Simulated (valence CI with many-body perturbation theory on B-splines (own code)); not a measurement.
# Cm⁴⁷⁺: M1 decay

Level of theory: configuration interaction combined with many-body perturbation theory (CI+MBPT): three valence electrons over a frozen Dirac-Fock core [Kr] 4d10, radial functions for each j: 8 s, 8 p, 9 d, 9 f, 6 g, 3 h, 2 i, with the one-electron correlation potential Σ1, the two-electron term Σ2, the three-electron term Σ3, Breit, model QED; selected CI, second order for the rest, scaled by the run's own slope (own B-spline code, finite nucleus).

No measured spectrum was set against this ion. As an estimate, large intervals hold to a few tenths of a per cent, small ones and those within an open d or f shell to about a per cent. Core correlation moves these levels by up to 6800 cm⁻¹, and in measured spectra 5 to 20 % of such shifts remained as error; rates that hang on mixing are uncertain with them. Only levels of the ground parity were solved; by the run's estimate the other parity begins above the list, which can be wrong where configurations are misplaced.

Lines 51 to 100 of 120 in falling wavelength, among levels below 82.111 eV, chosen from the decays that carry over 1 % of a level's rate. Wavelengths and rates use the calculated energies. S is in atomic units (e²a₀⁴ for E2 and M2, e²a₀⁶ for E3), for M1 in squared Bohr magnetons. Weak lines are less certain than strong ones. Lines between different terms over intervals too small for the method are left out, as are lines whose strength nearly cancels. The highest levels of a list are the least certain.

Levels are named by their leading jj configuration (3d3/2^4 stands for four electrons in 3d with j = 3/2), which in mixed levels can hold well under half, so a name can repeat and another be missing. Letters in brackets count levels of one name in rising energy.

| λ vac (nm) | Upper | Lower | Type | A (s⁻¹) | S (a.u.) |
| --- | --- | --- | --- | --- | --- |
| 70.89 | (4f5/2 4f7/2^2) J=1/2 | (4f5/2^2 4f7/2) J=3/2 [b] | M1 | 4.61e+04 | 1.22e+00 |
| 70.70 | (4f5/2^2 4f7/2) J=3/2 [b] | (4f5/2^3) J=5/2 | M1 | 1.55e+04 | 8.14e-01 |
| 70.62 | (4f5/2 4f7/2^2) J=7/2 [a] | (4f5/2^2 4f7/2) J=7/2 [a] | M1 | 1.85e+04 | 1.93e+00 |
| 70.30 | (4f5/2 4f7/2^2) J=1/2 | (4f5/2^2 4f7/2) J=1/2 | M1 | 6.08e+03 | 1.57e-01 |
| 68.97 | (4f5/2 4f7/2^2) J=7/2 [a] | (4f5/2^2 4f7/2) J=5/2 [a] | M1 | 5.89e+04 | 5.73e+00 |
| 68.64 | (4f5/2 4f7/2^2) J=5/2 [a] | (4f5/2^2 4f7/2) J=7/2 [b] | M1 | 8.08e+03 | 5.81e-01 |
| 68.20 | (4f5/2 4f7/2^2) J=13/2 [b] | (4f5/2^2 4f7/2) J=11/2 [b] | M1 | 1.37e+04 | 2.25e+00 |
| 67.53 | (4f5/2 4f7/2^2) J=15/2 | (4f5/2^2 4f7/2) J=13/2 | M1 | 3.11e+04 | 5.68e+00 |
| 67.23 | (4f7/2^3) J=9/2 | (4f5/2^2 4f7/2) J=7/2 [c] | M1 | 8.04e+03 | 9.06e-01 |
| 66.81 | (4f5/2 4f7/2^2) J=9/2 [b] | (4f5/2^2 4f7/2) J=7/2 [b] | M1 | 5.93e+04 | 6.56e+00 |
| 66.19 | (4f5/2 4f7/2^2) J=11/2 [a] | (4f5/2^2 4f7/2) J=13/2 | M1 | 4.95e+03 | 6.39e-01 |
| 65.92 | (4f7/2^3) J=11/2 | (4f5/2 4f7/2^2) J=9/2 [b] | M1 | 4.01e+04 | 5.10e+00 |
| 64.24 | (4f5/2 4f7/2^2) J=3/2 [a] | (4f5/2^2 4f7/2) J=3/2 [a] | M1 | 7.64e+04 | 3.00e+00 |
| 63.33 | (4f5/2 4f7/2^2) J=3/2 [a] | (4f5/2^2 4f7/2) J=5/2 [a] | M1 | 1.17e+04 | 4.40e-01 |
| 62.96 | (4f5/2 4f7/2^2) J=3/2 [b] | (4f5/2^2 4f7/2) J=3/2 [b] | M1 | 2.64e+04 | 9.79e-01 |
| 62.81 | (4f5/2 4f7/2^2) J=3/2 [b] | (4f5/2^2 4f7/2) J=5/2 [b] | M1 | 1.41e+04 | 5.19e-01 |
| 62.66 | (4f5/2^2 4f7/2) J=7/2 [c] | (4f5/2^2 4f7/2) J=7/2 [a] | M1 | 3.68e+03 | 2.68e-01 |
| 62.50 | (4f5/2 4f7/2^2) J=3/2 [b] | (4f5/2^2 4f7/2) J=1/2 | M1 | 5.13e+04 | 1.86e+00 |
| 62.12 | (4f5/2 4f7/2^2) J=9/2 [a] | (4f5/2^2 4f7/2) J=9/2 [a] | M1 | 6.76e+04 | 6.01e+00 |
| 61.36 | (4f5/2^2 4f7/2) J=7/2 [c] | (4f5/2^2 4f7/2) J=5/2 [a] | M1 | 4.02e+03 | 2.75e-01 |
| 61.21 | (4f5/2 4f7/2^2) J=13/2 [a] | (4f5/2^2 4f7/2) J=11/2 [a] | M1 | 1.12e+05 | 1.33e+01 |
| 61.18 | (4f7/2^3) J=9/2 | (4f5/2 4f7/2^2) J=11/2 [a] | M1 | 1.53e+04 | 1.30e+00 |
| 59.97 | (4f7/2^3) J=9/2 | (4f5/2 4f7/2^2) J=7/2 [a] | M1 | 4.04e+04 | 3.23e+00 |
| 59.57 | (4f5/2 4f7/2^2) J=7/2 [a] | (4f5/2^2 4f7/2) J=9/2 [a] | M1 | 1.40e+03 | 8.76e-02 |
| 59.33 | (4f5/2^2 4f7/2) J=9/2 [a] | (4f5/2^3) J=9/2 | M1 | 4.78e+04 | 3.70e+00 |
| 58.44 | (4f5/2 4f7/2^2) J=5/2 [b] | (4f5/2^2 4f7/2) J=3/2 [b] | M1 | 2.63e+04 | 1.17e+00 |
| 58.43 | (4f5/2 4f7/2^2) J=11/2 [a] | (4f5/2^2 4f7/2) J=9/2 [a] | M1 | 3.79e+04 | 3.37e+00 |
| 58.31 | (4f5/2 4f7/2^2) J=5/2 [b] | (4f5/2^2 4f7/2) J=5/2 [b] | M1 | 5.52e+04 | 2.43e+00 |
| 58.01 | (4f5/2 4f7/2^2) J=13/2 [b] | (4f5/2^2 4f7/2) J=15/2 | M1 | 5.45e+03 | 5.52e-01 |
| 57.85 | (4f5/2 4f7/2^2) J=5/2 [a] | (4f5/2^2 4f7/2) J=7/2 [a] | M1 | 1.94e+04 | 8.34e-01 |
| 57.60 | (4f7/2^3) J=9/2 | (4f5/2 4f7/2^2) J=9/2 [a] | M1 | 4.97e+04 | 3.52e+00 |
| 57.47 | (4f5/2 4f7/2^2) J=5/2 [a] | (4f5/2^2 4f7/2) J=3/2 [a] | M1 | 2.01e+04 | 8.48e-01 |
| 56.83 | (4f7/2^3) J=15/2 | (4f5/2 4f7/2^2) J=13/2 [a] | M1 | 9.08e+04 | 9.88e+00 |
| 56.74 | (4f5/2 4f7/2^2) J=5/2 [a] | (4f5/2^2 4f7/2) J=5/2 [a] | M1 | 7.60e+03 | 3.09e-01 |
| 56.54 | (4f5/2 4f7/2^2) J=9/2 [b] | (4f5/2^2 4f7/2) J=7/2 [a] | M1 | 4.89e+03 | 3.28e-01 |
| 55.66 | (4f5/2^2 4f7/2) J=1/2 | (4f5/2^3) J=3/2 | M1 | 3.65e+04 | 4.66e-01 |
| 55.56 | (4f5/2 4f7/2^2) J=17/2 | (4f5/2^2 4f7/2) J=15/2 | M1 | 3.08e+04 | 3.52e+00 |
| 55.42 | (4f5/2^2 4f7/2) J=5/2 [b] | (4f5/2^3) J=3/2 | M1 | 2.09e+04 | 7.92e-01 |
| 55.29 | (4f5/2^2 4f7/2) J=3/2 [b] | (4f5/2^3) J=3/2 | M1 | 8.75e+02 | 2.19e-02 |
| 53.37 | (4f5/2 4f7/2^2) J=9/2 [c] | (4f5/2^2 4f7/2) J=9/2 [b] | M1 | 1.32e+04 | 7.46e-01 |
| 52.54 | (4f5/2 4f7/2^2) J=1/2 | (4f5/2^2 4f7/2) J=3/2 [a] | M1 | 5.04e+03 | 5.42e-02 |
| 52.07 | (4f5/2 4f7/2^2) J=5/2 [b] | (4f5/2^2 4f7/2) J=7/2 [b] | M1 | 2.57e+04 | 8.08e-01 |
| 51.48 | (4f5/2 4f7/2^2) J=9/2 [a] | (4f5/2^2 4f7/2) J=11/2 [a] | M1 | 1.22e+04 | 6.18e-01 |
| 51.33 | (4f5/2^2 4f7/2) J=7/2 [a] | (4f5/2^3) J=9/2 | M1 | 1.12e+04 | 4.49e-01 |
| 51.23 | (4f5/2 4f7/2^2) J=11/2 [b] | (4f5/2^2 4f7/2) J=13/2 | M1 | 4.97e+03 | 2.97e-01 |
| 50.37 | (4f5/2 4f7/2^2) J=7/2 [b] | (4f5/2^2 4f7/2) J=5/2 [b] | M1 | 4.17e+04 | 1.58e+00 |
| 49.42 | (4f5/2 4f7/2^2) J=13/2 [b] | (4f5/2^2 4f7/2) J=13/2 | M1 | 1.41e+04 | 8.83e-01 |
| 48.92 | (4f5/2 4f7/2^2) J=11/2 [a] | (4f5/2^2 4f7/2) J=11/2 [a] | M1 | 1.38e+04 | 7.21e-01 |
| 48.45 | (4f5/2 4f7/2^2) J=9/2 [c] | (4f5/2^2 4f7/2) J=11/2 [b] | M1 | 1.92e+04 | 8.08e-01 |
| 48.22 | (4f5/2 4f7/2^2) J=7/2 [c] | (4f5/2^2 4f7/2) J=9/2 [b] | M1 | 3.36e+04 | 1.12e+00 |

Timing: the run behind this took 77 s on one thread of Intel Xeon at 2.3 GHz. The host was shared with other jobs, which can slow a run.
